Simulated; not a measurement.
Tetracene (C18H12). The state is a triplet with charge 0. Geometry PBE-D4/def2-SVP, that of the neutral singlet; atoms count from 1.

```xyz
30

C    -0.415    2.435   -4.308
C     0.067    1.187   -4.821
C     0.344    0.141   -3.968
C     0.159    0.273   -2.550
C     0.432   -0.774   -1.658
C     0.246   -0.636   -0.262
C     0.520   -1.688    0.645
C     0.333   -1.543    2.027
C     0.608   -2.606    2.953
C     0.414   -2.435    4.308
C    -0.067   -1.188    4.821
C    -0.344   -0.140    3.968
C    -0.158   -0.273    2.550
C    -0.431    0.774    1.658
C    -0.245    0.636    0.262
C    -0.519    1.688   -0.645
C    -0.332    1.543   -2.027
C    -0.608    2.606   -2.953
H    -0.632    3.259   -5.004
H     0.215    1.069   -5.905
H     0.715   -0.819   -4.360
H     0.803   -1.733   -2.053
H     0.890   -2.648    0.250
H     0.978   -3.564    2.556
H     0.630   -3.260    5.004
H    -0.216   -1.070    5.905
H    -0.715    0.820    4.360
H    -0.802    1.734    2.053
H    -0.890    2.648   -0.250
H    -0.979    3.564   -2.556
```

Single mean-field runs in def2-TZVP are fitted with def2-universal-jkfit. At PBE0-D4/def2-TZVP a singlet of charge 0 lies 1.33 eV below the triplet at the same geometry.

(1) Estimate the Mulliken populations of the heavy atoms from the PBE0/def2-TZVP orbitals of the program.

(2) Where does the spin sit?

(3) And the Mayer bond orders between heavy atoms (over 0.3)?

Answers

(1) 
```json
{"atom": "C1", "charge (e)": "-0.11", "spin (α − β)": "0.08"}
{"atom": "C2", "charge (e)": "-0.11", "spin (α − β)": "0.08"}
{"atom": "C3", "charge (e)": "-0.24", "spin (α − β)": "0.11"}
{"atom": "C4", "charge (e)": "0.23", "spin (α − β)": "-0.03"}
{"atom": "C5", "charge (e)": "-0.36", "spin (α − β)": "0.46"}
{"atom": "C6", "charge (e)": "0.25", "spin (α − β)": "-0.17"}
{"atom": "C7", "charge (e)": "-0.36", "spin (α − β)": "0.46"}
{"atom": "C8", "charge (e)": "0.23", "spin (α − β)": "-0.03"}
{"atom": "C9", "charge (e)": "-0.24", "spin (α − β)": "0.11"}
{"atom": "C10", "charge (e)": "-0.11", "spin (α − β)": "0.08"}
{"atom": "C11", "charge (e)": "-0.11", "spin (α − β)": "0.08"}
{"atom": "C12", "charge (e)": "-0.24", "spin (α − β)": "0.11"}
{"atom": "C13", "charge (e)": "0.23", "spin (α − β)": "-0.03"}
{"atom": "C14", "charge (e)": "-0.36", "spin (α − β)": "0.46"}
{"atom": "C15", "charge (e)": "0.25", "spin (α − β)": "-0.17"}
{"atom": "C16", "charge (e)": "-0.36", "spin (α − β)": "0.46"}
{"atom": "C17", "charge (e)": "0.23", "spin (α − β)": "-0.03"}
{"atom": "C18", "charge (e)": "-0.24", "spin (α − β)": "0.11"}
```
Mulliken values depend strongly on the basis.

(2) Summed by element: C 2.13, H -0.13, of 2 unpaired in all. Largest on single atoms: C14 0.46, C5 0.46, C16 0.46.

(3) C1–C2 1.33 (1.43 Å); C1–C18 1.46 (1.38 Å); C2–C3 1.46 (1.38 Å); C3–C4 1.26 (1.44 Å); C4–C5 1.15 (1.40 Å); C4–C17 1.21 (1.46 Å); C5–C6 1.25 (1.42 Å); C6–C7 1.25 (1.42 Å); C6–C15 1.13 (1.46 Å); C7–C8 1.15 (1.40 Å); C8–C9 1.26 (1.44 Å); C8–C13 1.21 (1.46 Å); C9–C10 1.46 (1.38 Å); C10–C11 1.33 (1.43 Å); C11–C12 1.46 (1.38 Å); C12–C13 1.26 (1.44 Å); C13–C14 1.15 (1.40 Å); C14–C15 1.25 (1.42 Å); C15–C16 1.25 (1.42 Å); C16–C17 1.15 (1.40 Å); C17–C18 1.26 (1.44 Å).
